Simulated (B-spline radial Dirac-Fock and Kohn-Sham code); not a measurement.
## Kohn-Sham estimates against Dirac-Fock for the levels of Hs⁴⁺

System: hassium as Hs⁴⁺, [Rn] 5f14 6d4 (predicted ground configuration).

The density-functional columns are spherical, spin-unpolarised Dirac-Kohn-Sham results without Breit or QED terms: −ε is minus the orbital energy of the initial state and ΔSCF the difference of two total energies. The reference in the last column comes from ΔSCF Dirac-Fock with Breit, self-energy and vacuum polarisation, finite nucleus, configuration average. All numbers are from a radial atomic solver, in eV; a selection of levels is shown. For the 1s level of heavy atoms much of the gap between ΔSCF and the reference is the Breit and QED part, -1318.5 eV here; for other levels the error of the functional can be larger.

| level | LDA −ε | LDA ΔSCF | PBE −ε | PBE ΔSCF | Dirac-Fock |
| --- | --- | --- | --- | --- | --- |
| 1s | 173394.0 | 174427.8 | 173516.3 | 174555.2 | 173082.7 |
| 2s | 34642.7 | 34847.5 | 34665.3 | 34869.7 | 34816.6 |
| 2p1/2 | 33703.9 | 33982.0 | 33716.6 | 33994.6 | 33758.9 |
| 2p3/2 | 24881.5 | 25068.1 | 24884.6 | 25070.9 | 25041.4 |
| 3s | 9210.1 | 9271.8 | 9216.2 | 9277.7 | 9347.6 |
| 3p1/2 | 8754.4 | 8822.7 | 8757.5 | 8825.6 | 8856.1 |
| 3p3/2 | 6639.7 | 6693.2 | 6640.3 | 6693.6 | 6751.6 |
| 3d3/2 | 5920.7 | 5986.1 | 5920.4 | 5985.8 | 6005.5 |
| 3d5/2 | 5542.5 | 5603.6 | 5542.1 | 5603.2 | 5632.9 |
| 4s | 2599.2 | 2625.9 | 2601.6 | 2628.4 | 2684.4 |
| 4p1/2 | 2379.1 | 2406.3 | 2380.2 | 2407.4 | 2450.0 |
| 4p3/2 | 1785.4 | 1808.7 | 1786.1 | 1809.3 | 1855.1 |
| 4d3/2 | 1440.1 | 1464.0 | 1440.0 | 1463.9 | 1493.1 |
| 4d5/2 | 1340.5 | 1363.5 | 1340.4 | 1363.3 | 1393.2 |
| 4f5/2 | 885.8 | 910.8 | 885.2 | 910.2 | 916.0 |
| 4f7/2 | 856.9 | 881.5 | 856.4 | 880.9 | 887.9 |
| 5s | 676.6 | 690.7 | 676.3 | 690.4 | 714.0 |
| 5p1/2 | 580.3 | 594.2 | 579.7 | 593.6 | 611.1 |
| 5p3/2 | 414.8 | 427.4 | 415.1 | 427.6 | 449.0 |
| 5d3/2 | 274.2 | 286.2 | 274.1 | 286.1 | 297.7 |
| 5d5/2 | 250.3 | 262.0 | 250.3 | 262.0 | 273.9 |
| 5f5/2 | 87.97 | 98.41 | 87.74 | 98.17 | 96.46 |
| 5f7/2 | 83.45 | 93.74 | 83.23 | 93.51 | 92.07 |
| 6s | 147.0 | 155.9 | 146.5 | 155.4 | 160.4 |
| 6p1/2 | 114.4 | 122.9 | 113.9 | 122.4 | 123.5 |
| 6p3/2 | 83.08 | 90.63 | 82.72 | 90.26 | 90.98 |
| 6d | 44.56 | 50.71 | 44.16 | 50.29 | 48.88 |

Question: Order the estimates of the K (1s) level by their distance from the Dirac-Fock value, nearest first.
A. PBE ΔSCF
B. LDA ΔSCF
C. LDA −ε
D. PBE −ε

Answer: C (311.3 eV), D (433.6 eV), B (1345.1 eV), A (1472.6 eV).

An eigenvalue near the reference for a deep level is a cancellation of errors: it lacks relaxation, carries self-interaction and omits Breit and QED terms.

Values without a named source are computed, but for edge energies of neutral atoms, which are taken from tables.
